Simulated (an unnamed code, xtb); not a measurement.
Final energies of C2H6Cl2Si (drawn as C[Si@H](Cl)CCl), multiplicity 1 in kcal/mol relative to the start "torsions set: Cl3-Si2-C4-Cl5 = 180 deg, H6-C1-Si2-Cl3 = -120 deg", each level at its own relaxed geometry (xtb for GFN2-xTB, else the unnamed code in def2-TZVP; the unnamed code runs restricted). A star marks a level that ends at another structure (bonds, symmetry or shape) than B3LYP (VWN5). A few starts can't show that the lowest structure is among them.

The structure taken as zero, at B3LYP (VWN5)/def2-TZVP:

```xyz
11

C     -1.4666    -0.6171     0.1634
Si     0.1560     0.1239     0.6943
Cl    -0.1900     1.9397     1.6549
C      1.2844     0.5142    -0.7654
Cl     1.7095    -1.0341    -1.6099
H     -2.0970    -0.8162     1.0322
H     -1.2970    -1.5595    -0.3620
H     -2.0082     0.0575    -0.5027
H      0.8806    -0.7440     1.6444
H      0.8093     1.1620    -1.5004
H      2.2191     0.9735    -0.4489
```
Charge 0, spin multiplicity 1.

```csv
start,ends at B3LYP (VWN5) as,GFN2-xTB,PBE,B3LYP (VWN5)
"torsions set: Cl3-Si2-C4-Cl5 = 180 deg, H6-C1-Si2-Cl3 = -120 deg",same bonds (C1),0.0,0.0,0.0
"torsions set: Cl3-Si2-C4-Cl5 = 0 deg, H6-C1-Si2-Cl3 = -60 deg","same bonds (C1); against the zero: another conformation, Cl–C–Si–Cl torsions 70° against 177°",0.6*,1.1,1.1
"torsions set: Cl3-Si2-C4-Cl5 = -60 deg, H6-C1-Si2-Cl3 = 180 deg","same bonds (C1); against the zero: another conformation, Cl–C–Si–Cl torsions 70° against 177°",0.6,1.1,1.1
force-field geometry of the drawing,"same bonds (C1); against the zero: another conformation, C–Si–C–Cl torsions 174° against 63°",0.6,1.6,1.6
```

* torsions set: Cl3-Si2-C4-Cl5 = 0 deg, H6-C1-Si2-Cl3 = -60 deg, GFN2-xTB: same bonds (C1); against B3LYP (VWN5): Cl–Si 2.01 against 2.07 Å; C–Si–C–Cl torsions 174° against 52°.

torsions set: Cl3-Si2-C4-Cl5 = 0 deg, H6-C1-Si2-Cl3 = -60 deg at B3LYP (VWN5): On the way the run lingered on a plateau 3.54 kcal/mol above its end.
